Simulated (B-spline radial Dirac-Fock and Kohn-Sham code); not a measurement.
Binding energies of U³⁰⁺

System: U³⁰⁺, [Kr] 4d10 4f14 5s2; nuclear rms radius 5.8571 fm (A = 238).

The run's input, task.json:

```json
{"items": [{
  "Z": 92,
  "q": 30,
  "cfg": [[1, 0, 2], [2, 0, 2], [2, 1, 6], [3, 0, 2], [3, 1, 6], [3, 2, 10], [4, 0, 2], [4, 1, 6], [4, 2, 10], [4, 3, 14], [5, 0, 2]],
  "A": 238,
  "rrms": 5.8571,
  "do": ["binding"]
}]}
```

Command: `python xray_run.py task.json out`

These are calculated numbers from a radial atomic solver; the model is Dirac-Fock energy differences between relaxed states, corrected for Breit and QED terms. Correlation energy is missing from these numbers. Energies are counted from the vacuum level.

All terms are in eV, carry their sign (relaxation lowers the binding energy) and add up to the binding energy; ⟨r⟩ is the mean radius of the orbital in the initial state.

```csv
subshell,−ε (Koopmans),relaxation,Breit,QED,binding energy,⟨r⟩ (bohr)
K (1s),117317.4,-87.96,-479.34,-256.15,116494.0,0.014
L1 (2s),22797.7,-47.06,-59.68,-42.41,22648.6,0.057
L2 (2p1/2),21990.7,-52.68,-98.67,-3.32,21836.0,0.046
L3 (2p3/2),18155.9,-46.83,-52.86,-5.54,18050.7,0.056
M1 (3s),6459.2,-21.44,-12.18,-10.02,6415.5,0.147
M2 (3p1/2),6092.9,-22.93,-20.34,-1.10,6048.6,0.138
M3 (3p3/2),5197.6,-19.87,-10.31,-1.50,5165.9,0.156
M4 (3d3/2),4622.8,-23.27,-9.19,0.67,4591.1,0.135
M5 (3d5/2),4442.2,-22.25,-6.20,0.22,4414.0,0.140
N1 (4s),2284.9,-5.01,-3.18,-2.71,2274.0,0.318
N2 (4p1/2),2117.3,-5.21,-5.19,-0.25,2106.7,0.316
N3 (4p3/2),1876.8,-4.01,-2.46,-0.37,1870.0,0.349
N4 (4d3/2),1611.0,-4.33,-1.92,0.19,1605.0,0.344
N5 (4d5/2),1565.9,-3.97,-1.18,0.08,1560.8,0.354
N6 (4f5/2),1217.8,-4.73,-0.47,0.17,1212.7,0.338
N7 (4f7/2),1205.9,-4.52,-0.14,0.13,1201.4,0.343
O1 (5s),1052.7,-0.49,-1.04,-0.84,1050.4,0.616
```

For the deepest level, K (1s), the Breit terms make up -0.411 % of the binding energy, QED -0.220 % and orbital relaxation -0.076 %.

Spin-orbit splittings: 2p 3785.3 eV, 3p 882.6 eV, 3d 177.1 eV, 4p 236.7 eV, 4d 44.16 eV, 4f 11.34 eV.

Going to the tabulated ground configuration of the next ion removes an electron from O1 (5s), computed at 1050.4 eV. NIST lists 1070 ± 50 eV as the ionisation energy of this species (theoretical), +19.64 eV from the computed value, within the stated uncertainty.
